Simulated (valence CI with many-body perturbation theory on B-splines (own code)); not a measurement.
Cm⁴⁷⁺: one-electron terms

Method: configuration interaction combined with many-body perturbation theory (CI+MBPT): three valence electrons over a frozen Dirac-Fock core [Kr] 4d10, radial functions for each j: 8 s, 8 p, 9 d, 9 f, 6 g, 3 h, 2 i, with the one-electron correlation potential Σ1 (screened to all orders), the two-electron term Σ2, the three-electron term Σ3, Breit, model QED; selected single and double excitations, second order for the rest, scaled by the run's own slope (own B-spline code, finite nucleus).

No measured spectrum was set against this ion. As an estimate, large intervals hold to a few tenths of a per cent, small ones and those within an open d or f shell to about a per cent. Core correlation moves these levels by up to 6800 cm⁻¹, and in measured spectra 5 to 20 % of such shifts remained as error; rates that hang on mixing are uncertain with them. Only levels of the ground parity were solved; by the run's estimate the other parity begins above the list, which can be wrong where configurations are misplaced.

These are the spectroscopic orbitals of the CI (the correlating ones are not listed), shaped by the core and the other valence electrons. h is the expectation value of the core's Dirac-Fock operator, without the valence repulsion; Σ1 is computed up to l = 3 at one energy for each symmetry, that of its lowest orbital but kept below the first core excitation, so for empty shells it is not the orbital's own correlation shift; Breit and QED include the response of the core.

| Orbital | h (hartree) | Σ1 (cm⁻¹) | Breit (cm⁻¹) | QED (cm⁻¹) | ⟨r⟩ (bohr) |
| --- | --- | --- | --- | --- | --- |
| 5s1/2 | -76.022 | -22053 | 14650 | 11208 | 0.5076 |
| 6s1/2 | -48.623 | -7634 | 7149 | 5563 | 0.7944 |
| 7s1/2 | -33.856 | -3834 | 4081 | 3248 | 1.139 |
| 5p1/2 | -72.985 | -21322 | 22134 | 1407 | 0.5129 |
| 6p1/2 | -47.022 | -7808 | 11387 | 738 | 0.8022 |
| 7p1/2 | -32.903 | -3958 | 6482 | 434 | 1.154 |
| 5p3/2 | -67.831 | -16023 | 10951 | 1893 | 0.5544 |
| 6p3/2 | -44.357 | -6542 | 5820 | 1018 | 0.8519 |
| 7p3/2 | -31.337 | -3451 | 3916 | 606 | 1.213 |
| 5d3/2 | -63.201 | -16796 | 8898 | -531 | 0.5576 |
| 6d3/2 | -41.866 | -7033 | 4885 | -278 | 0.8653 |
| 7d3/2 | -29.844 | -3760 | 2937 | -164 | 1.237 |
| 5d5/2 | -62.174 | -15700 | 5829 | -68.3 | 0.5680 |
| 6d5/2 | -41.32 | -6636 | 3159 | -27.5 | 0.8776 |
| 7d5/2 | -29.516 | -3559 | 1935 | -13.3 | 1.251 |
| 4f5/2 | -95.015 | -33593 | 6790 | -1743 | 0.2804 |
| 5f5/2 | -56.84 | -16687 | 3175 | -572 | 0.5571 |
| 4f7/2 | -94.274 | -32309 | 1775 | -1187 | 0.2840 |
| 5f7/2 | -56.542 | -16129 | 1165 | -365 | 0.5608 |
| 5g7/2 | -51.939 |  | -44.6 | -237 | 0.5283 |
| 5g9/2 | -51.853 |  | -780 | -158 | 0.5300 |

Among the shells of the start configuration 4f3, Σ1 is largest in size for 4f5/2, where it is 0.16 % of h.

Lowest root of each symmetry, sizes in configuration state functions:

| J | Parity | Roots | Reference | Variational | Second order | Change by selected CI (cm⁻¹) | Change by second order (cm⁻¹) |
| --- | --- | --- | --- | --- | --- | --- | --- |
| 1/2 | odd | 2 | 26 | 3445 | 1297 | -5170 | -1 |
| 3/2 | odd | 6 | 49 | 6838 | 1922 | -4613 | -1 |
| 5/2 | odd | 7 | 62 | 9090 | 8061 | -5344 | -1 |
| 7/2 | odd | 7 | 64 | 9818 | 9221 | -3835 | -2 |
| 9/2 | odd | 7 | 55 | 9614 | 2613 | -2922 | -1 |
| 11/2 | odd | 5 | 42 | 8225 | 2484 | -2490 | -1 |
| 13/2 | odd | 3 | 26 | 6365 | 2168 | -3045 | -2 |
| 15/2 | odd | 3 | 16 | 4957 | 1279 | -3284 | -1 |
| 17/2 | odd | 1 | 6 | 2882 | 1276 | -3579 | -1 |

Cost: the run behind this took 77 s of wall time on one thread of Intel Xeon at 2.3 GHz. The host was shared, so the time is rough.
